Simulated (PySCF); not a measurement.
Spin-rotation constants: `[Br][Be]([Br])(<-[n]1cc[nH]n1)<-[n]1cc[nH]n1`, C4H6BeBr2N6

Geometry:
| atom | x (Å) | y (Å) | z (Å) |
| --- | --- | --- | --- |
| Be1 | 1.188 | 0.004 | 0.870 |
| Br2 | 0.811 | 0.137 | 2.921 |
| Br3 | 2.971 | -0.171 | -0.216 |
| N4 | 0.318 | 1.417 | 0.125 |
| C5 | 0.875 | 2.528 | -0.392 |
| C6 | -0.148 | 3.396 | -0.677 |
| N7 | -1.260 | 2.727 | -0.305 |
| N8 | -0.958 | 1.542 | 0.173 |
| H9 | 1.932 | 2.621 | -0.527 |
| H10 | -0.161 | 4.382 | -1.090 |
| H11 | -2.221 | 3.034 | -0.343 |
| N12 | 0.175 | -1.396 | 0.291 |
| C13 | 0.031 | -2.576 | 0.920 |
| C14 | -0.614 | -3.420 | 0.052 |
| N15 | -0.815 | -2.667 | -1.050 |
| N16 | -0.335 | -1.455 | -0.886 |
| H17 | 0.382 | -2.732 | 1.919 |
| H18 | -0.922 | -4.440 | 0.137 |
| H19 | -1.251 | -2.931 | -1.921 |

Computed with PySCF 2.14.0, GIAO B3LYP/def2-SVP magnetisability, rotational g tensor and spin-rotation constants, non-relativistic, gas phase. Geometry: GFN2-xTB.

The calculation is non-relativistic, which matters for the atoms heavier than Zn.

Give the nuclear spin-rotation constants along the inertial axes (H = +C I·J) beside the isotropic shieldings.

Rotational constants 0.4167, 0.3536, 0.3486 GHz. A star marks the isotopologue with that one atom substituted, in its own axes.
```
atom  isotope  Caa (kHz)  Cbb (kHz)  Ccc (kHz)  mean (kHz)  σ (ppm)
 Be1      9Be     -0.020     -0.009     -0.013      -0.014    105.7
 Br2     79Br      0.282      0.143      0.222       0.215   2748.2
 Br3     79Br      0.283      0.185      0.187       0.218   2742.9
  N4      14N      0.077      0.034      0.076       0.062    -52.9
  N7      14N      0.046      0.031      0.061       0.046     40.7
  N8      14N      0.094      0.034      0.084       0.071   -103.0
  H9       1H     -0.044     -0.023      0.030      -0.012     23.3
 H10       1H      0.031     -0.029     -0.039      -0.012     24.7
 H11       1H     -0.033     -0.035      0.031      -0.012     21.3
 N12      14N      0.080      0.060      0.048       0.063    -55.0
 N15      14N      0.045      0.050      0.043       0.046     41.6
 N16      14N      0.091      0.059      0.060       0.070   -100.3
 H17       1H     -0.041      0.016     -0.011      -0.012     23.4
 H18       1H      0.035     -0.037     -0.035      -0.012     24.7
 H19       1H     -0.039      0.003     -0.002      -0.013     21.4
  C5     13C*      0.131      0.077      0.131       0.113     61.8
  C6     13C*      0.148      0.067      0.104       0.106     74.9
```
For the geometry as given, no vibrational averaging.

Timing: the PySCF run behind this (19 atoms in its input) took 2.8 min of wall time on one thread of Intel Xeon at 2.7 GHz, with a peak memory of 1.5 GiB. The host was shared with other jobs.
